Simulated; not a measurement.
Reaction (formal hydrolysis of a C–N bond): `NC1=N[SiH2]S1` + H₂O → `OC1=N[SiH2]S1` + NH₃

Gas-phase electronic energies from the program, PBE0-D4/def2-TZVP geometries. CCSD(T)/CBS adds triple-zeta CCSD(T) − MP2 to the extrapolated MP2 energy (def2 sets, frozen cores). This one scheme is used for every species. One conformer a species, not always the lowest.

```csv
species,HF/CBS(def2) energy (Eh)
`NC1=N[SiH2]S1`,-835.70080
H₂O,-76.06721
`OC1=N[SiH2]S1`,-855.53859
NH₃,-56.22485
```

Q: Work out ΔE.

A: ΔE = (-855.53859) + (-56.22485) − (-835.70080) − (-76.06721) = 0.00457 Eh = +0.12 eV. CCSD(T)/CBS gives +0.17 eV.

Largest T1 diagnostic among the species: 0.015.

The D4 term adds +0.03 eV with B3LYP and +0.02 eV with PBE0; it sums over pairs of atoms, weighted by their polarisabilities, and B3LYP, whose exchange is more repulsive, gets the larger term.

B3LYP here is the variant with VWN-RPA as its local correlation; programs differ in this.

Wall-clock times of runs on species here: PBE0-D4/def2-TZVP relaxation (4 runs), 0.8 to 37 s each. They ran on 2 to 4 threads of various AMD EPYC and Arm Neoverse processors (where recorded). Some shared hosts; development build.
